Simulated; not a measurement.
Gas-phase electronic energies from the program, PBE0-D4/def2-TZVP geometries. CBS: MP2 limit from def2 TZ/QZ plus the TZ coupled-cluster correction, frozen cores. This one scheme is used for every species. Functionals use def2-TZVPP. B3LYP here is the variant with VWN-RPA as its local correlation; programs differ in this. HSE06 is defined as in plane-wave codes. One conformer a species, not always the lowest.

Consider the cleavage of the B–B bond: `BB(C)Cl` + `N=C=O` → `BN=C=O` + `CBCl`.

| level | ΔE (kJ/mol) | difference from CCSD(T)/CBS |
| --- | --- | --- |
| LDA (SPW92) | -125.4 | -1.4 |
| revPBE-D4 | -117.3 | 6.7 |
| PBE0-D4 | -122.5 | 1.5 |
| B3LYP-D4 | -129.3 | -5.3 |
| r2SCANh-D4 | -124.9 | -0.9 |
| BHLYP-D4 | -133.2 | -9.2 |
| ωB97X-V | -123.5 | 0.5 |
| PBE-QIDH | -128.0 | -4.0 |
| revPBE | -120.3 | 3.7 |
| PBE0 | -124.1 | -0.1 |
| HSE06 | -124.3 | -0.3 |
| RPA@PBE/def2-TZVPP | -124.8 | -0.8 |
| MP2/def2-SVP | -148.4 | -24.4 |
| CCSD/def2-SVP | -142.1 | -18.1 |
| SCS-MP2/def2-QZVPP | -131.7 | -7.7 |
| CCSD/CBS(def2) | -124.7 | -0.7 |
| CCSD(T)/CBS | -124.0 | 0 |

Largest T1 diagnostic among the species: 0.018.

From BLYP to BHLYP (50 % exact exchange), in def2-TZVPP and without D4, ΔE moves by −5.4 kJ/mol. Leaving LDA and LC-ωPBE aside and taking each functional with its dispersion term where it has one, the values spread over 15.9 kJ/mol, from BHLYP-D4 to revPBE-D4. LDA lies −3.9 kJ/mol from PBE without D4. In def2-TZVPP, CCSD(T) changes the Hartree–Fock value by +13.7 kJ/mol (the triples alone add +0.7 kJ/mol) and MP2 changes it by +7.1 kJ/mol.

CCSD(T)/CBS has its own doubt, a few kJ/mol and more with outer-core shells, so smaller differences from it don't rank the levels.

Wall-clock times of runs on species here (4 to 9 atoms): revPBE-D4/def2-TZVPP single point (4 runs), 1 to 2.6 s each; PBE0-D4/def2-TZVPP single point (4 runs), 1.1 to 3.3 s each; B3LYP-D4/def2-TZVPP single point (4 runs), 1.5 to 5.5 s each; wB97X-V/def2-TZVPP single point (4 runs), 3.2 to 9.5 s each; CCSD(T)/def2-TZVPP single point (4 runs), 3.2 to 74 s each; PBE0-D4/def2-TZVP vibrational analysis (4 runs), 16 s to 2.2 min each. They ran on 2 threads of AMD EPYC 7R13 or Arm Neoverse V1 (where recorded). Some hosts were shared, and the program was a development build.
